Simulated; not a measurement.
A further run on ZrCp2(OH)2 (C10H12O2Zr).

```yaml
crystal:
  periodic: [false, false, false]
  atoms:
    - {symbol: Zr, position_ang: [0.520501, 0.001363, -0.002423]}
    - {symbol: C, position_ang: [-1.436067, 0.467057, 1.569591]}
    - {symbol: C, position_ang: [-0.338806, 1.196276, 2.087658]}
    - {symbol: C, position_ang: [0.634374, 0.264668, 2.541803]}
    - {symbol: C, position_ang: [0.130848, -1.040335, 2.313091]}
    - {symbol: C, position_ang: [-1.141401, -0.921962, 1.696248]}
    - {symbol: H, position_ang: [-2.349444, 0.891928, 1.151655]}
    - {symbol: H, position_ang: [-0.233173, 2.280958, 2.101352]}
    - {symbol: H, position_ang: [1.606799, 0.519575, 2.963702]}
    - {symbol: H, position_ang: [0.637951, -1.977947, 2.543362]}
    - {symbol: H, position_ang: [-1.786145, -1.748859, 1.394402]}
    - {symbol: C, position_ang: [0.607425, -0.278266, -2.546304]}
    - {symbol: C, position_ang: [0.115590, 1.031543, -2.320974]}
    - {symbol: C, position_ang: [-1.151481, 0.926333, -1.690793]}
    - {symbol: C, position_ang: [-1.454826, -0.459454, -1.552564]}
    - {symbol: C, position_ang: [-0.367479, -1.200026, -2.075854]}
    - {symbol: H, position_ang: [1.574042, -0.542879, -2.975440]}
    - {symbol: H, position_ang: [0.626831, 1.963958, -2.563004]}
    - {symbol: H, position_ang: [-1.787241, 1.759727, -1.387661]}
    - {symbol: H, position_ang: [-2.367381, -0.874868, -1.123523]}
    - {symbol: H, position_ang: [-0.270009, -2.285585, -2.084116]}
    - {symbol: O, position_ang: [1.778653, 1.548514, 0.107720]}
    - {symbol: H, position_ang: [2.321473, 1.821515, -0.640893]}
    - {symbol: O, position_ang: [1.786884, -1.538021, -0.124301]}
    - {symbol: H, position_ang: [2.342092, -1.805203, 0.617277]}
basis:
  gaussian: {orbitals: def2-SVP}
hamiltonian: {xc: {name: PBE0-DH}}
accuracy: high
scf: {omitted_lower_state_checks: [starts]}
output: {forces: true}
```

```sh
$ dft run in.yaml --threads 4 --pin off --events-out ev --progress --plain --max-ram 6963MiB
```

Output, abridged:

```
Functional definition: PBE0-DH
6471 factors; integrals over basis functions are off by at most 6.8e-8 eV
mean field evaluation 1: about -15890.0531 eV, gradient 8.3e1 eV
mean field evaluation 2: about -15891.3329 eV, gradient 8.3e1 eV
mean field evaluation 4: about -15905.4737 eV, gradient 1.8e1 eV
mean field evaluation 8: about -15906.3024 eV, gradient 1.0e0 eV
mean field evaluation 16: about -15906.3051 eV, gradient 4.5e-4 eV
mean field -15906.30505532 eV, -584.5459291024 hartree, gradient 2.8e-8 eV, S^2 0.000000; 0 other end points of the search recorded, 0 dependent functions left out
12 core orbitals not correlated: weight in the atoms' cores, before any rotation towards them, 1.000 or more for the frozen orbitals, at most 0.000 for the correlated occupied ones
reference -15906.30506033 eV, -584.5459292865 hartree; 38, 38 occupied and 209, 209 virtual orbitals, 6471 factors
second order -68.25935159 eV of doubles, -0.00000000 eV of singles
mean field evaluation 32: about -15906.3051 eV, gradient 2.8e-8 eV
Total energy: -15914.83747928 eV, -584.8594898994 hartree
Atom 0 at     0.520501     0.001363    -0.002423 Å, force     0.040402     0.001424     0.001118 eV/Å
Atom 1 at    -1.436067     0.467057     1.569591 Å, force     0.297003    -0.106211     0.041109 eV/Å
Atom 2 at    -0.338806     1.196276     2.087658 Å, force    -0.000418    -0.306153    -0.084342 eV/Å
Atom 3 at     0.634374     0.264668     2.541803 Å, force    -0.235608    -0.074562    -0.192372 eV/Å
Atom 4 at     0.130848    -1.040335     2.313091 Å, force    -0.111184     0.255970    -0.130249 eV/Å
Atom 5 at    -1.141401    -0.921962     1.696248 Å, force     0.212435     0.227913     0.012197 eV/Å
Atom 6 at    -2.349444     0.891928     1.151655 Å, force     0.135099    -0.064665     0.077449 eV/Å
Atom 7 at    -0.233173     2.280958     2.101352 Å, force    -0.018053    -0.162905     0.004765 eV/Å
Atom 8 at     1.606799     0.519575     2.963702 Å, force    -0.149243    -0.041329    -0.062142 eV/Å
Atom 9 at     0.637951    -1.977947     2.543362 Å, force    -0.085755     0.148424    -0.026061 eV/Å
Atom 10 at    -1.786145    -1.748859     1.394402 Å, force     0.100187     0.129026     0.062835 eV/Å
Atom 11 at     0.607425    -0.278266    -2.546304 Å, force    -0.232939     0.076594     0.194172 eV/Å
Atom 12 at     0.115590     1.031543    -2.320974 Å, force    -0.110892    -0.253997     0.132821 eV/Å
Atom 13 at    -1.151481     0.926333    -1.690793 Å, force     0.209062    -0.230261    -0.013132 eV/Å
Atom 14 at    -1.454826    -0.459454    -1.552564 Å, force     0.297471     0.104100    -0.044244 eV/Å
Atom 15 at    -0.367479    -1.200026    -2.075854 Å, force     0.002403     0.306600     0.081367 eV/Å
Atom 16 at     1.574042    -0.542879    -2.975440 Å, force    -0.148409     0.043433     0.063407 eV/Å
Atom 17 at     0.626831     1.963958    -2.563004 Å, force    -0.086743    -0.147941     0.028332 eV/Å
Atom 18 at    -1.787241     1.759727    -1.387661 Å, force     0.098843    -0.130371    -0.062955 eV/Å
Atom 19 at    -2.367381    -0.874868    -1.123523 Å, force     0.135449     0.062930    -0.078773 eV/Å
Atom 20 at    -0.270009    -2.285585    -2.084116 Å, force    -0.016879     0.163718    -0.005881 eV/Å
Atom 21 at     1.778653     1.548514     0.107720 Å, force     0.040588    -0.077675    -0.308069 eV/Å
Atom 22 at     2.321473     1.821515    -0.640893 Å, force    -0.205627    -0.107952     0.305477 eV/Å
Atom 23 at     1.786884    -1.538021    -0.124301 Å, force     0.044418     0.078710     0.303728 eV/Å
Atom 24 at     2.342092    -1.805203     0.617277 Å, force    -0.211610     0.105181    -0.300557 eV/Å
Dipole moment:    -0.170612    -0.000088    -0.000019 e Å
Checks for a lower state left out: starts
```

Run time 3.5 min (4 threads of Arm Neoverse V1 on a shared host), peak host memory 3.5 GiB.

In the def2 sets Zr takes a core potential; there is no spin–orbit coupling. Correlated methods freeze 12 core orbitals; core or outer-core shells of Zr are correlated, in sets that lack core-valence functions.
